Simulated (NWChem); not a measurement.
```json
[
 {"": "A", "SMILES": "C[SiH](O)Cl", "formula": "CH5ClOSi", "geometry optimised at": "PBE0/def2-SVP"},
 {"": "B", "SMILES": "O=C[C@H](F)[SiH2]F", "formula": "C2H4F2OSi", "geometry optimised at": "PBE0/def2-SVP"},
 {"": "C", "SMILES": "[F][Ti]([F])([Cl])[Cl]", "formula": "TiCl2F2", "geometry optimised at": "B3LYP/6-31G* (spherical d)"},
 {"": "D", "SMILES": "C[SiH](O)F", "formula": "CH5FOSi", "geometry optimised at": "PBE0/def2-SVP"}
]
```

Task: Rank by vertical ionisation energy (ΔSCF), lowest first, as NWChem gives it at PBE/def2-SVP. Flexible species stand in one conformer each, which need not be the lowest.

Result: B (9.68 eV), A (10.17 eV), D (10.61 eV), C (11.45 eV)
